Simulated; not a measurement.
# Energy profile

The step: CH₆Si ([CH3][SiH3]) + C₂H₂ (C#C) → C₃H₈Si (CC=C[SiH3]); bonds formed: Si1–C6, C2–C7; bonds broken: Si1–C2 (atoms numbered as in the saddle structure below).

```
12
angstrom
Si -0.6868 0.4375 0.7375
C 0.1544 -1.2635 0.0025
H -1.7652 0.2830 -0.3088
H -1.6812 0.4746 1.8917
H 0.5136 0.5655 1.6456
C 0.3101 1.5374 -0.5838
C 0.8101 0.4648 -1.0117
H -0.4454 -1.7782 0.7764
H -0.1845 -1.6765 -0.9462
H 1.1905 -1.5061 0.2332
H 0.3533 2.5934 -0.7867
H 1.4311 -0.1318 -1.6496
```

Electronic energies by CCSD(T) at an estimated basis limit (MP2 extrapolated from triple and quadruple zeta, plus CCSD(T) − MP2 in triple zeta), on PBE0-D4/def2-TZVP structures; C3H8Si, singlet; no counterpoise correction. Basis: def2-TZVPP and def2-QZVPP; cores frozen in the correlated methods. Extrapolation: Hartree–Fock as exp(−7.88 √X), correlation as X^−2.97.

Give the profile in eV, counted from the separated reactants. (Judge from chemistry; the value comes from the calculation.)

By the calculation:
```csv
point,eV
"separated: CH6Si (linked as [CH3][SiH3]; Si1, C2, H3, H4, H5, H8, H9, H10; singlet) + C2H2 (linked as [CH][CH]; C6, C7, H11, H12; singlet)",0.000
start structure,-0.062
saddle,3.097
end structure,-1.581
```

The T1 diagnostic stays at or below 0.022.

For scale, one of the runs: CCSD(T)/def2-TZVPP, 247 basis functions (an equivalent command: `dft run in.yaml --threads 4`). Time: 95 s of wall clock on 4 CPU threads; the host was shared. Peak host memory: 5 GiB.
